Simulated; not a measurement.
Species: Mc. Configuration: [Rn] 5f14 6d10 7s1.5 7p3 6f0.5 (fractional occupations, a model configuration).

Method: Dirac Kohn-Sham, LDA (Slater exchange, Perdew-Wang correlation), spin-unpolarised, spherical densities, finite nucleus; open shells fill j = l - 1/2 first; Fermi nuclear charge, rms radius 6.1 fm (estimated from 0.836 A^(1/3) + 0.57 fm); computed with a radial shooting solver on a logarithmic mesh with Libxc functionals.

Energy parts (hartree):
part                        energy
total                  -50954.8549
kinetic                 75078.4176
electron-nucleus      -143279.6476
Hartree                 17964.4030
exchange-correlation     -718.0278

Orbitals (lengths in bohr, moments of r in powers of bohr; <r^-3> diverges for s and p1/2; r(max) is where P^2 peaks):
orbital  occ.  eigenvalue (hartree)    r(max)      <r^-3>       <r^4>
1s1/2       2             -7561.113  0.004897           -   5.261e-08
2s1/2       2             -1557.156   0.03285           -   6.167e-06
2p1/2       2             -1522.954   0.02089           -   3.125e-06
2p3/2       4             -1058.664   0.03350       82200  0.00001039
3s1/2       2             -420.0424   0.09511           -   0.0002243
3p1/2       2             -402.1231   0.08601           -   0.0001780
3p3/2       4             -289.3476    0.1103       22640   0.0004218
3d3/2       4             -260.0528   0.08314        4113   0.0002519
3d5/2       6             -241.4676   0.08899        2667   0.0003114
4s1/2       2             -121.7544    0.2109           -    0.004201
4p1/2       2             -112.7140    0.2047           -    0.003989
4p3/2       4             -80.28889    0.2490        6719    0.008341
4d3/2       4             -65.96019    0.2349        1201    0.007808
4d5/2       6             -60.88599    0.2461       748.8    0.009272
4f5/2       6             -42.10746    0.2001       205.7    0.007410
4f7/2       8             -40.60074    0.2048       185.1    0.008023
5s1/2       2             -32.63709    0.4186           -     0.05946
5p1/2       2             -28.49102    0.4207           -     0.06381
5p3/2       4             -18.98258    0.5031        1963      0.1318
5d3/2       4             -12.88078    0.5175       320.3      0.1696
5d5/2       6             -11.56262    0.5401       195.1      0.2029
5f5/2       6              -4.29812    0.5729       41.21      0.3891
5f7/2       8              -4.00582    0.5849       36.46      0.4284
6s1/2       2              -6.50789    0.8203           -      0.9639
6p1/2       2              -4.94402    0.8548           -       1.235
6p3/2       4              -2.82228     1.044       411.6       2.998
6d3/2       4              -0.98892     1.217       46.23       8.447
6d5/2       6              -0.80611     1.289       26.31       11.47
6f5/2     0.5              -0.01054     25.83  0.00008607      758300
6f7/2       0              -0.01054     25.83  0.00008580      758300
7s1/2     1.5              -0.76162     1.817           -       34.08
7p1/2       2              -0.40862     2.082           -       76.52
7p3/2       1              -0.20542     2.822       33.10       287.1
7d3/2       0              -0.02052     6.205      0.3415      108200
7d5/2       0              -0.01937     7.052      0.1400      168200
7f5/2       0              -0.00108     41.64  0.00007240     4858000
7f7/2       0              -0.00108     41.64  0.00007169     4858000

The highest occupied level is 6f5/2 at -0.287 eV. The configuration is held as typed, so some empty levels lie below it. The density falls to 0.001 e/bohr^3 at r = 4.54 bohr. Summed over all electrons, <r^2> = 471.3 bohr^2, which gives a Langevin (diamagnetic) susceptibility term of -373 x 10^-6 cm^3/mol. The electron density at the nucleus is 4.587e+07 e/bohr^3.

The run behind this needed 0.31 s of wall time on one thread (processor not recorded).
